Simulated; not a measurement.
Computed order of ionisation of seaborgium. At each step one electron was removed from each of the four highest sub-shells of the ion before, moves of one valence electron (up to charge 6) and the configuration listed by NIST were tried, and the lowest configuration was kept. Method: Dirac Kohn-Sham, PBE, spin-unpolarised, spherical densities, finite nucleus; Fermi nuclear charge, rms radius of each element as measured or else 0.836 A^(1/3) + 0.57 fm; computed with a radial shooting solver on a logarithmic mesh with Libxc functionals. Sub-shells are occupied by j as written (lower j first in brackets).

| species | lowest configuration found | NIST configuration | margin to the next tried (eV) | IE (eV) | NIST IE (eV) | kind |
|---|---|---|---|---|---|---|
| Sg28+ | [Xe] 4f14 5d10 | same | 181.62 | 885.67 | 885 | theory |
| Sg29+ | [Xe] 4f14 5d(3/2: 4, 5/2: 5) | same | 26.720 | 922.92 | 921 | theory |
| Sg30+ | [Xe] 4f14 5d(3/2: 4, 5/2: 4) | same | 27.207 | 960.52 | 958 | theory |
| Sg31+ | [Xe] 4f14 5d(3/2: 4, 5/2: 3) | same | 27.699 | 998.48 | 998 | theory |
| Sg32+ | [Xe] 4f14 5d(3/2: 4, 5/2: 2) | same | 28.195 | 1036.8 | 1036 | theory |
| Sg33+ | [Xe] 4f14 5d(3/2: 4, 5/2: 1) | same | 28.696 | 1075.4 | 1073 | theory |
| Sg34+ | [Xe] 4f14 5d(3/2: 4, 5/2: 0) | same | 29.203 | 1144.1 | 1143 | theory |
| Sg35+ | [Xe] 4f14 5d(3/2: 3, 5/2: 0) | same | 145.97 | 1184.4 | 1181 | theory |
| Sg36+ | [Xe] 4f14 5d(3/2: 2, 5/2: 0) | same | 146.48 | 1225.1 | 1223 | theory |
| Sg37+ | [Xe] 4f14 5d(3/2: 1, 5/2: 0) | same | 146.96 | 1266.1 | 1263 | theory |
| Sg38+ | [Xe] 4f14 | - | 147.43 | 1455.2 | - |  |
| Sg39+ | [Kr] 4d10 4f14 5s2 5p(1/2: 2, 3/2: 3) | - | 182.38 | 1497.6 | - |  |

Reference values: NIST Atomic Spectra Database (exp. = measured, semi-emp. = semi-empirical, theory = theoretical value adopted there). Spin polarisation and multiplet splitting are left out, so open shells lie too high by an amount that depends on their filling.

Beside tabulated values, note that spin-unpolarised runs miss the spin-polarisation part of the exchange energy of open shells.

Time and hardware: 13 timed runs behind this needed 0.27 to 0.32 s of wall time each (median 0.3 s), on one thread (processor not recorded).
